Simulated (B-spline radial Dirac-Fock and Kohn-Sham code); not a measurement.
**Atomic nobelium: differential elastic cross section for positrons at 6.01 keV**

Calculated with an atomic code on a B-spline grid, using relativistic (Dirac) partial waves in the static field of the Dirac-Fock atom, without polarisation or absorption potentials.

| θ (°) | dσ/dΩ (a₀²/sr) |
| --- | --- |
| 0 | 409 |
| 10 | 5.73 |
| 20 | 0.816 |
| 30 | 0.255 |
| 40 | 0.107 |
| 50 | 0.0546 |
| 60 | 0.0317 |
| 70 | 0.0204 |
| 80 | 0.0141 |
| 90 | 0.0103 |
| 100 | 0.00797 |
| 110 | 0.00640 |
| 120 | 0.00533 |
| 130 | 0.00458 |
| 140 | 0.00406 |
| 150 | 0.00370 |
| 160 | 0.00347 |
| 170 | 0.00333 |
| 180 | 0.00329 |

The total elastic cross section is 4.69 a₀², the first transport cross section 0.189 a₀² and the second, weighted with (3/2) sin²θ, 0.385 a₀². The mean deflection is ⟨1 − cos θ⟩ = 0.0403, and 0.78 % of the collisions scatter beyond 90°.

Phase shifts modulo π (rad) for κ = −1 to −5: 0.923, -1.043, -0.185, 0.446, 0.919.
